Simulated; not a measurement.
Consider the isomerisation: `OCC[SiH3]` → `CC[SiH2]O`.

Computed with an electronic-structure code on PBE0-D4/def2-TZVP structures; ΔE is electronic, products minus reactants. CCSD(T)/CBS adds triple-zeta CCSD(T) − MP2 to the extrapolated MP2 energy (def2 sets, frozen cores). Functionals use def2-TZVPP. HSE06 is defined as in plane-wave codes. Each species was taken in one conformer, which may not be the lowest.

`OCC[SiH3]`:

Z-matrix (Å, degrees):
```
C
C 1 1.510
O 1 1.415 2 108.4
H 1 1.099 2 109.9 3 -121.0
H 1 1.100 2 109.9 3 121.0
Si 2 1.877 1 114.1 3 -179.8
H 2 1.095 1 109.4 3 58.4
H 2 1.095 1 109.3 3 -58.0
H 3 0.960 1 108.6 2 -179.9
H 6 1.489 2 110.8 1 60.2
H 6 1.489 2 110.8 1 -59.7
H 6 1.487 2 110.0 1 -179.7
```

`CC[SiH2]O`:

```xyz
12

C     1.054    0.149   -1.066
C     0.524   -0.747    0.050
Si   -0.820    0.050    1.074
O    -2.137    0.469    0.167
H     1.457    1.085   -0.670
H     0.265    0.405   -1.778
H     1.853   -0.337   -1.632
H     0.133   -1.683   -0.363
H     1.334   -1.031    0.733
H    -0.258    1.264    1.739
H    -1.326   -0.895    2.101
H    -2.080    1.269   -0.354
```

```json
{"level": "B97M-V", "ΔE (kJ/mol)": "-173.9"}
{"level": "HSE06", "ΔE (kJ/mol)": "-165.1"}
```

Task: What does CCSD(T)/CBS give? (An estimate is asked.)

Result: The calculation gave: -174.3 kJ/mol. The listed levels differ from it by 0.4, 9.2 kJ/mol.

Largest T1 diagnostic among the species: 0.010.

From PBE to PBE0 (25 % exact exchange), in def2-TZVPP and without D4, ΔE moves by −4.5 kJ/mol. Leaving LDA and LC-ωPBE aside and taking each functional with its dispersion term where it has one, the values, not all of them listed here, spread over 15.2 kJ/mol, from BHLYP-D4 to revPBE-D4.

CCSD(T)/CBS has its own doubt, a few kJ/mol and more with outer-core shells, so smaller differences from it don't rank the levels.

Wall-clock times of runs on species here (12 atoms): revPBE-D4/def2-TZVPP single point (2 runs), 1 to 1.5 s each; BHLYP-D4/def2-TZVPP single point (2 runs), 1.3 to 2 s each; PBE0-D4/def2-TZVPP single point (2 runs), 1.3 to 2 s each; B97M-V/def2-TZVPP single point (2 runs), 3.5 to 7 s each; PBE0-D4/def2-TZVP relaxation (2 runs), 12 to 13 s each; PBE0-D4/def2-TZVP vibrational analysis (2 runs), 65 to 92 s each. They ran on 4 threads of Arm Neoverse V2 or Intel Xeon Platinum 8581C. The hosts were shared with other jobs. The program was a development build.
